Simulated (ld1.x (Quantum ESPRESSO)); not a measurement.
Configuration tests for molybdenum (TM)

| Quantity | Value |
| --- | --- |
| Element | molybdenum |
| Generator | ld1.x (Quantum ESPRESSO) 7.5 |
| Type | norm-conserving Troullier–Martins (Kleinman–Bylander form) |
| Functional | Wu–Cohen |
| Relativity | scalar-relativistic |
| Frozen core | [Ar] 3d10 |
| Valence charge | 14 |
| Reference configuration | 4s2 4p6 4d5 5s1 5p0 |
| Partial waves | 4s (bound): rc 1.30 bohr; 4p (bound): rc 1.40 bohr; 4d (bound): rc 1.60 bohr; 4f channel at 0.05 Ry: rc 1.60 bohr |
| Local potential | all-electron potential smoothed inside 1.00 bohr (lloc = -2) |
| Core correction | Bessel-smoothed model core, default radius (core density twice the valence density) |

Occupied shells without a wave of their own: 5s. They enter only through the test configuration that unscreens the potential, and ld1.x also counts them in the model core charge.

Energies are relative to the spin-unpolarised reference configuration 4s2 4p6 4d5 5s1 5p0; without spin polarisation the order of configurations can differ from experiment. The frozen-core shift is the all-electron ΔE with the core orbitals held at their reference shape minus the fully relaxed ΔE.

ld1.x takes every shell without a wave as core, so the model core holds the 5s electrons as well and exchange and correlation see them twice. This cancels in the reference configuration, but the file is broken for other ones, and its errors say nothing about a proper core correction.

```tsv
valence configuration	charge	ΔE all-electron (eV)	error AE − PS (meV)	frozen-core shift (meV)
4s2 4p6 4d5 5s0 5p0	+1	6.890	-510	+1.6
4s2 4p6 4d4 5s0 5p0	+2	22.340	-918	+0.2
4s2 4p6 4d3 5s0 5p0	+3	49.067	-1373	-0.3
4s2 4p6 4d6 5s0 5p0	0	0.774	-241	+2.5
4s2 4p6 4d4 5s1 5p1	0	3.781	+16	-2.5
4s1 4p6 4d5 5s1 5p0	+1	70.200	-38	+21
4s2 4p6 4d5 5s0.5 5p0	+0.5	2.738	-191	+0.7
```

A variational frozen-core shift is positive and of second order in the change. This column holds negative values, so the frozen-core run of ld1.x carries numerical noise or an error of first order here, and the column gives no more than the rough size of the effect.

The potential misses its own reference levels by up to 0.3 eV.

The calculation behind this took 3.4 s on one thread (processor not recorded).
